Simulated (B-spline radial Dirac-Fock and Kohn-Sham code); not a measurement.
**Electron momentum distribution of Bh⁸²⁺: Compton profiles**

System: bohrium as Bh⁸²⁺, [Ar] 3d7 (predicted ground configuration).

Level of theory: the impulse approximation on Dirac-Fock orbitals of the configuration average with a finite nucleus; a radial B-spline solver. pz is in atomic units of momentum; subshell profiles are per electron, for a selection of subshells; open shells are spread over both j values by their weights.

```tsv
pz	J total	J 1s1/2	J 2p3/2	J 3p3/2	J 3d5/2
7	0.4697	0.00565	0.0126	0.0276	0.0197
10	0.4219	0.00560	0.0125	0.0236	0.0193
15	0.3239	0.00549	0.0120	0.0138	0.0171
20	0.2334	0.00532	0.0111	0.00593	0.0131
30	0.1212	0.00490	0.00812	0.00156	0.00526
40	0.06801	0.00440	0.00512	0.00145	0.00169
60	0.02574	0.00333	0.00165	0.000666	0.000174
100	0.006972	0.00169	0.000177	7.16e-05	4.37e-06
```

Task: What is the peak value J(0), and which subshell contributes most to it?

Result: J(0) = 0.5167. The 3p3/2 subshell gives the largest part, 23 %.

Mean momentum ⟨p⟩ by subshell (a.u.): 1s1/2 156, 2s1/2 55.1, 2p1/2 70.3, 2p3/2 49.8, 3s1/2 27.2, 3p1/2 32.1, 3p3/2 26.2, 3d3/2 31.2, 3d5/2 29.7.

Values without a named source are computed, but for edge energies of neutral atoms, which are taken from tables.
